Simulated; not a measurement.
Intended: C$_{7}$H$_{8}$O, triplet (typed; the unrestricted solution is spin-contaminated), geometry from GFN2-xTB (a higher spin typed on purpose: for a closed-shell molecule this is an excited state), MP2/STO-3G.

Here is a job for the program.
Input:
```yaml
crystal:
  periodic: [false, false, false]
  atoms:
    - {symbol: C, position_ang: [-2.82886691, 0.11365998, 0.41084630]}
    - {symbol: C, position_ang: [-1.36084943, 0.08196016, 0.24103019]}
    - {symbol: C, position_ang: [-0.47524385, 0.68309352, 1.12500116]}
    - {symbol: C, position_ang: [0.88163698, 0.63730515, 0.94181897]}
    - {symbol: C, position_ang: [1.41781904, -0.08979791, -0.25812852]}
    - {symbol: O, position_ang: [2.75994491, -0.14696017, -0.45819888]}
    - {symbol: C, position_ang: [0.54333867, -0.69511269, -1.14965421]}
    - {symbol: C, position_ang: [-0.81243319, -0.64286232, -0.95628549]}
    - {symbol: H, position_ang: [-3.22651680, -0.90388393, 0.47087693]}
    - {symbol: H, position_ang: [-3.11907885, 0.66090837, 1.30475859]}
    - {symbol: H, position_ang: [-3.30224152, 0.57673260, -0.46013301]}
    - {symbol: H, position_ang: [-0.87348754, 1.20425276, 1.98620988]}
    - {symbol: H, position_ang: [1.57899501, 1.10002326, 1.62097482]}
    - {symbol: H, position_ang: [3.21478773, 0.32271562, 0.25174725]}
    - {symbol: H, position_ang: [0.96156029, -1.20965675, -2.00196752]}
    - {symbol: H, position_ang: [-1.50598552, -1.10488583, -1.63464623]}
basis:
  gaussian:
    orbitals: STO-3G
total_charge: 1
magnetization: {spin_polarized: true, initial_magnetization: 2}
correlation: {method: mp2}
```

Output, abridged:

```
Error: a molecule whose nuclei and cores have a total charge of 58 cannot have a net charge of 1 together with 2 unpaired electrons
```

Task: What went wrong, and how is it mended?

Result: The charge was typed as 1. The program stops before any SCF cycle: `Error: a molecule whose nuclei and cores have a total charge of 58 cannot have a net charge of 1 together with 2 unpaired electrons`. Mend: total_charge 0.
```diff
     orbitals: STO-3G
-total_charge: 1
 magnetization: {spin_polarized: true, initial_magnetization: 2}
```
The mended run converges to -340.56611 Eh.
